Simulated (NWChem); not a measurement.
System: AlPH$_{6}$O$_{2}$; SMILES of its parts P.[OH][AlH][OH]

The following NWChem deck was run.

```
start job
memory heap 200 mb stack 900 mb global 1100 mb
geometry units angstroms noautosym nocenter noautoz
  Al    -0.065470    -0.814721     0.430679
  H      0.129348    -0.839351     2.008224
  O      1.117996    -1.481192    -0.628249
  H      1.905969    -1.928451    -0.317194
  O     -1.677152    -0.734887    -0.180502
  H     -1.906954    -1.102636    -1.035701
  P      0.117722     1.731415    -0.064105
  H     -0.920868     2.499843     0.519059
  H     -0.132412     2.052589    -1.422321
  H      1.189881     2.636596     0.161763
end
basis spherical
  Al library aug-cc-pvdz
  H library aug-cc-pvdz
  O library aug-cc-pvdz
  P library aug-cc-pvdz
end
dft
  xc xpbe96 cpbe96
  iterations 150
end
property
  response 1 0.0
end
task dft property
```

Output (shortened):

```
             Northwest Computational Chemistry Package (NWChem) 7.3.0
             --------------------------------------------------------

                             Geometry "geometry" -> ""
                             -------------------------

 Output coordinates in angstroms (scale by  1.889725989 to convert to a.u.)

  No.       Tag          Charge          X              Y              Z
 ---- ---------------- ---------- -------------- -------------- --------------
    1 Al                  13.0000    -0.06547000    -0.81472100     0.43067900
    2 H                    1.0000     0.12934800    -0.83935100     2.00822400
    3 O                    8.0000     1.11799600    -1.48119200    -0.62824900
    4 H                    1.0000     1.90596900    -1.92845100    -0.31719400
    5 O                    8.0000    -1.67715200    -0.73488700    -0.18050200
    6 H                    1.0000    -1.90695400    -1.10263600    -1.03570100
    7 P                   15.0000     0.11772200     1.73141500    -0.06410500
    8 H                    1.0000    -0.92086800     2.49984300     0.51905900
    9 H                    1.0000    -0.13241200     2.05258900    -1.42232100
   10 H                    1.0000     1.18988100     2.63659600     0.16176300

 Effective nuclear repulsion energy (a.u.)     216.8921104441

  pbe96 is a nonlocal functional; adding pw91lda local functional.
                              NWChem Property Module
                              ----------------------

                                 NWChem DFT Module
                                 -----------------

 Summary of "ao basis" -> "ao basis" (spherical)
 ------------------------------------------------------------------------------
       Tag                 Description            Shells   Functions and Types
 ---------------- ------------------------------  ------  ---------------------
 Al                       aug-cc-pvdz               11       27   5s4p2d
 H                        aug-cc-pvdz                5        9   3s2p
 O                        aug-cc-pvdz                9       23   4s3p2d
 P                        aug-cc-pvdz               11       27   5s4p2d

            General Information
            -------------------
          SCF calculation type: DFT
          Wavefunction type:  closed shell.
          No. of atoms     :    10
          No. of electrons :    50
           Alpha electrons :    25
            Beta electrons :    25
          Charge           :     0
          Spin multiplicity:     1
          Use of symmetry is: off; symmetry adaption is: off
          Maximum number of iterations: 150
          AO basis - number of functions:   154
                     number of shells:    70
          Convergence on energy requested:  1.00D-06
          Convergence on density requested:  1.00D-05
          Convergence on gradient requested:  5.00D-04

              XC Information
              --------------
          PerdewBurkeErnzerhof Exchange Functional  1.000
            Perdew 1991 LDA Correlation Functional  1.000 local
           PerdewBurkeErnz. Correlation Functional  1.000 non-local

             Grid Information
             ----------------
          Grid used for XC integration:  medium
          Radial quadrature: Mura-Knowles
          Angular quadrature: Lebedev.
          Tag              B.-S. Rad. Rad. Pts. Rad. Cut. Ang. Pts.
          ---              ---------- --------- --------- ---------
          Al                  1.25       88          16.0       590
          H                   0.35       45          17.0       434
          O                   0.60       49          15.0       434
          P                   1.00       88          15.0       590
          Grid pruning is: on
          Number of quadrature shells:   544
          Spatial weights used:  Erf1

      Superposition of Atomic Density Guess
      -------------------------------------

 Sum of atomic energies:        -735.05609319

      Non-variational initial energy
      ------------------------------

 Total energy =    -735.995912
 1-e energy   =   -1448.150556
 2-e energy   =     495.262533
 HOMO         =      -0.334184
 LUMO         =      -0.010566

   convergence    iter        energy       DeltaE   RMS-Dens  Diis-err
 ---------------- ----- ----------------- --------- --------- ---------
 d= 0,ls=0.0,diis     1   -737.3305498990 -9.54D+02  2.04D-02  1.36D+00
 d= 0,ls=0.0,diis     2   -736.3263670130  1.00D+00  1.40D-02  1.02D+01
 d= 0,ls=0.0,diis     3   -737.4822279209 -1.16D+00  1.91D-03  4.24D-02
 d= 0,ls=0.0,diis     4   -737.4838983974 -1.67D-03  1.00D-03  3.57D-02
 d= 0,ls=0.0,diis     5   -737.4869737245 -3.08D-03  3.60D-04  6.62D-03
  Resetting Diis
 d= 0,ls=0.0,diis     6   -737.4876201380 -6.46D-04  7.50D-05  1.07D-04
 d= 0,ls=0.0,diis     7   -737.4876375155 -1.74D-05  4.17D-05  8.02D-06
 d= 0,ls=0.0,diis     8   -737.4876351834  2.33D-06  2.42D-05  2.94D-05
 d= 0,ls=0.0,diis     9   -737.4876386465 -3.46D-06  4.76D-06  8.00D-07
 d= 0,ls=0.0,diis    10   -737.4876387475 -1.01D-07  8.24D-07  2.30D-08

         Total DFT energy =     -737.487638747460
      One electron energy =    -1452.665780200292
           Coulomb energy =      559.152175444196
    Exchange-Corr. energy =      -60.866144435418
 Nuclear repulsion energy =      216.892110444053

 Numeric. integr. density =       49.999969169618

                       DFT Final Molecular Orbital Analysis
                       ------------------------------------

 Vector   23  Occ=2.000000D+00  E=-2.540506D-01
              MO Center= -8.3D-02, -1.0D+00,  6.8D-02, r^2= 3.5D+00
   Bfn.  Coefficient  Atom+Function         Bfn.  Coefficient  Atom+Function
  ----- ------------  ---------------      ----- ------------  ---------------
    43      0.396886   3 O  pz               74      0.277871   5 O  py
    46      0.257130   3 O  pz               28     -0.210250   2 H  s
     4     -0.207354   1 Al s                77      0.187032   5 O  py
    11     -0.168523   1 Al pz               73      0.167432   5 O  px
    75     -0.143342   5 O  pz               76      0.124177   5 O  px

 Vector   24  Occ=2.000000D+00  E=-2.468424D-01
              MO Center=  5.7D-01, -1.2D+00, -4.7D-01, r^2= 2.4D+00
   Bfn.  Coefficient  Atom+Function         Bfn.  Coefficient  Atom+Function
  ----- ------------  ---------------      ----- ------------  ---------------
    42      0.469069   3 O  py               45      0.315952   3 O  py
    41      0.279361   3 O  px               74     -0.224332   5 O  py
    44      0.193221   3 O  px               77     -0.149669   5 O  py
    73      0.135393   5 O  px               76      0.108871   5 O  px
    48      0.085480   3 O  py              110      0.073979   7 P  py

 Vector   25  Occ=2.000000D+00  E=-2.335049D-01
              MO Center= -4.7D-01, -3.9D-01,  4.0D-01, r^2= 4.1D+00
   Bfn.  Coefficient  Atom+Function         Bfn.  Coefficient  Atom+Function
  ----- ------------  ---------------      ----- ------------  ---------------
     4      0.344048   1 Al s                74      0.332619   5 O  py
    28      0.261971   2 H  s                77      0.235929   5 O  py
   104     -0.209929   7 P  s                75     -0.202448   5 O  pz
   110      0.195279   7 P  py              113      0.180948   7 P  py
    43     -0.171334   3 O  pz               11      0.147202   1 Al pz

 Vector   26  Occ=0.000000D+00  E=-4.065395D-02
              MO Center=  2.5D-01,  1.2D+00, -1.9D-01, r^2= 1.1D+01
   Bfn.  Coefficient  Atom+Function         Bfn.  Coefficient  Atom+Function
  ----- ------------  ---------------      ----- ------------  ---------------
   130      0.802114   8 H  s               105     -0.687807   7 P  s
   104     -0.518843   7 P  s               148      0.468465  10 H  s
   129      0.447445   8 H  s               117     -0.341581   7 P  pz
   147      0.328271  10 H  s               113     -0.252304   7 P  py
   139     -0.220320   9 H  s                 4      0.209412   1 Al s

 Vector   27  Occ=0.000000D+00  E=-3.843265D-02
              MO Center=  1.1D-01,  1.8D+00, -2.6D-01, r^2= 7.8D+00
   Bfn.  Coefficient  Atom+Function         Bfn.  Coefficient  Atom+Function
  ----- ------------  ---------------      ----- ------------  ---------------
   139      1.119340   9 H  s               105     -0.570440   7 P  s
   117      0.513789   7 P  pz              104     -0.493458   7 P  s
   138      0.489508   9 H  s               114      0.317315   7 P  pz
   130     -0.232809   8 H  s               111      0.225034   7 P  pz
   137      0.221883   9 H  s                13      0.194630   1 Al py

 Vector   28  Occ=0.000000D+00  E=-3.267548D-02
              MO Center=  4.7D-02,  1.3D+00, -3.1D-02, r^2= 6.8D+00
   Bfn.  Coefficient  Atom+Function         Bfn.  Coefficient  Atom+Function
  ----- ------------  ---------------      ----- ------------  ---------------
   148      0.987778  10 H  s               130     -0.747291   8 H  s
   147      0.566669  10 H  s               115     -0.561141   7 P  px
   112     -0.493767   7 P  px              129     -0.376322   8 H  s
   109     -0.288886   7 P  px              146      0.232948  10 H  s
    12     -0.228203   1 Al px               71     -0.203832   5 O  s

[...]

 DFT Linear Response polarizability / au
 Frequency  =       0.0000000 / au
              X              Y              Z
 -----------------------------------------------
 X      64.9623787      1.5535176      0.1381878
 Y       1.5535445     82.5169210     -2.9038164
 Z       0.1381848     -2.9037067     64.1356945
 -----------------------------------------------
 Eigenvalues =      64.9459193     83.0912872     63.5777876
 Isotropic   =      70.5383314
 Anisotropic =      18.8666746
 -----------------------------------------------

 Magnetic Dipole Response Matrix (nonzero elements):

 Exiting AOResponse driver routine
```

Level: PBE/aug-cc-pVDZ. Coordinates come from a PBE0/def2-SVP optimisation.
